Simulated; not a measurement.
Series: bis(dithiolene) complexes. All species are isolated molecules in the gas phase. Each species was relaxed from one start; no search for lower structures was made at this level. Multiplicities of some members were assumed. In the def2 sets, heavy atoms carry core potentials.

Level of theory: B3LYP-D3(BJ)/def2-SVPD // r2SCAN-D4/def2-SVP. B3LYP has the VWN-RPA correlation part, as in Gaussian.

```
species      LUMO (eV)  coordination number  HOMO (eV)
-----------  ---------  -------------------  ---------
[Au(mnt)2]-      -1.16                    4      -3.40
[Pt(mnt)2]       -6.02                    4      -7.81
[Ni(edt)2]       -4.32                    4      -6.30
[Au(edt)2]-          –                    4      -1.31
```
